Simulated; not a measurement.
`CO[SiH](F)N=C=O`, relaxed with RKS PBE0-D4/def2-TZVP in the Gaussian-basis code of the program from a PBE-D4/def2-SVP geometry. The force threshold is 0.005 eV/Å; the program also tests the step.

Total charge 0; spin multiplicity 1.

Start:

```xyz
11

C     1.416   -0.790   -0.855
O     0.110   -1.256   -0.548
Si   -0.906   -0.619    0.583
F    -0.363   -0.926    2.090
N    -0.963    1.093    0.432
C    -1.120    2.294    0.396
O    -1.262    3.464    0.350
H     1.436    0.311   -1.016
H     1.753   -1.286   -1.788
H     2.136   -1.041   -0.046
H    -2.238   -1.243    0.401
```

| step | energy (eV) | largest force (eV/Å) | largest move (Å) |
| --- | --- | --- | --- |
| 1 | -18312.0659 | 1.396 | 0.000 |
| 2 | -18312.1659 | 0.827 | 0.039 |
| 3 | -18312.1875 | 0.074 | 0.030 |
| 4 | -18312.1880 | 0.040 | 0.010 |
| 5 | -18312.1883 | 0.035 | 0.019 |
| 6 | -18312.1888 | 0.019 | 0.025 |
| 7 | -18312.1888 | 0.053 | 0.011 |
| 8 | -18312.1890 | 0.042 | 0.020 |
| 9 | -18312.1894 | 0.080 | 0.067 |
| 10 | -18312.1897 | 0.073 | 0.010 |
| 11 | -18312.1903 | 0.092 | 0.031 |
| 12 | -18312.1908 | 0.167 | 0.076 |
| 13 | -18312.1912 | 0.091 | 0.007 |
| 14 | -18312.1915 | 0.044 | 0.009 |
| 15 | -18312.1918 | 0.023 | 0.024 |
| 16 | -18312.1919 | 0.026 | 0.027 |
| 17 | -18312.1919 | 0.011 | 0.003 |
| 18 (rejected) | -18312.1919 | 0.026 | 0.004 |
| 19 | -18312.1920 | 0.007 | 0.002 |
| 20 | -18312.1920 | 0.005 | 0.012 |
| 21 | -18312.1920 | 0.021 | 0.025 |
| 22 | -18312.1920 | 0.007 | 0.004 |
| 23 | -18312.1921 | 0.005 | 0.008 |
| 24 | -18312.1921 | 0.003 | 0.011 |
| 25 | -18312.1921 | 0.002 | 0.006 |

End:

```xyz
11

C     1.447   -0.858   -0.854
O     0.120   -1.233   -0.541
Si   -0.859   -0.538    0.531
F    -0.346   -0.782    2.015
N    -0.875    1.146    0.300
C    -1.199    2.288    0.448
O    -1.486    3.409    0.557
H     1.520    0.216   -1.046
H     1.745   -1.398   -1.754
H     2.127   -1.123   -0.041
H    -2.193   -1.127    0.385
```

Hardware: 2 threads of an AMD EPYC 7R13 on a shared host and a share of an NVIDIA H100 80 GB. Wall time 76 s, peak host memory 0.89 GiB.
